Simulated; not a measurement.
Cartesian coordinates (Å):
```xyz
5

C      1.0989     0.0225    -0.1767
C     -0.0789    -0.1511    -0.0453
O     -1.3487    -0.4105     0.0705
H      2.1430     0.1817    -0.2914
H     -1.8144     0.3573     0.4220
```
Charge +1, spin multiplicity 2.

Level of theory: frozen-core CCSD(T)/cc-pVQZ // PBE0-D3(BJ)/def2-TZVP. The geometry is that of the parent before the electron was removed.

HF energy: -151.41206 Ha
MP2 correlation energy: -0.52371 Ha

Estimate the CCSD correlation energy, the (T) correction, the total energy and the T1 diagnostic.


```yaml
CCSD correlation energy: -0.53826 Ha
"(T) correction": -0.02474 Ha
CCSD(T) total energy: -151.97506 Ha
T1 diagnostic: 0.025
```
